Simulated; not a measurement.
Question: The mean radii <r> (bohr) of the occupied orbitals of an atom or ion are listed with their occupations. Method: scalar-relativistic Kohn-Sham, BLYP, spin-polarised, spherical densities, point nucleus; computed with a radial shooting solver on a logarithmic mesh with Libxc functionals.

| orbital | occ. | <r> |
|---|---|---|
| 1s up | 1 | 0.01503 |
| 1s down | 1 | 0.01503 |
| 2s up | 1 | 0.06321 |
| 2s down | 1 | 0.06321 |
| 2p up | 3 | 0.05799 |
| 2p down | 3 | 0.05800 |
| 3s up | 1 | 0.1631 |
| 3s down | 1 | 0.1631 |
| 3p up | 3 | 0.1660 |
| 3p down | 3 | 0.1660 |
| 3d up | 5 | 0.1506 |
| 3d down | 5 | 0.1506 |
| 4s up | 1 | 0.3565 |
| 4s down | 1 | 0.3565 |
| 4p up | 3 | 0.3817 |
| 4p down | 3 | 0.3817 |
| 4d up | 5 | 0.3988 |
| 4d down | 5 | 0.3987 |
| 4f up | 7 | 0.4071 |
| 4f down | 7 | 0.4070 |
| 5s up | 1 | 0.7679 |
| 5s down | 1 | 0.7679 |
| 5p up | 3 | 0.8694 |
| 5p down | 3 | 0.8689 |
| 5d up | 5 | 1.068 |
| 5d down | 5 | 1.063 |
| 6s up | 1 | 1.748 |
| 6s down | 1 | 1.741 |
| 6p up | 2 | 2.088 |

Name the element and its charge. Open shells, if any, are filled with parallel spins first.

Answer: Z = 86, radon, charge +4: Rn4+ in [Hg] 6p2. The 1s radius gives Z: for a bare nucleus <r> = (2 gamma + 1)/(2Z) with gamma = sqrt(1 - (Z/c)^2), 0.01487 bohr for Z = 86, and screening makes it slightly larger (0.01503 here). The occupations add up to 82, and the charge is Z minus that.

Timing: the run behind this took 0.28 s (wall time) on one thread (processor not recorded).
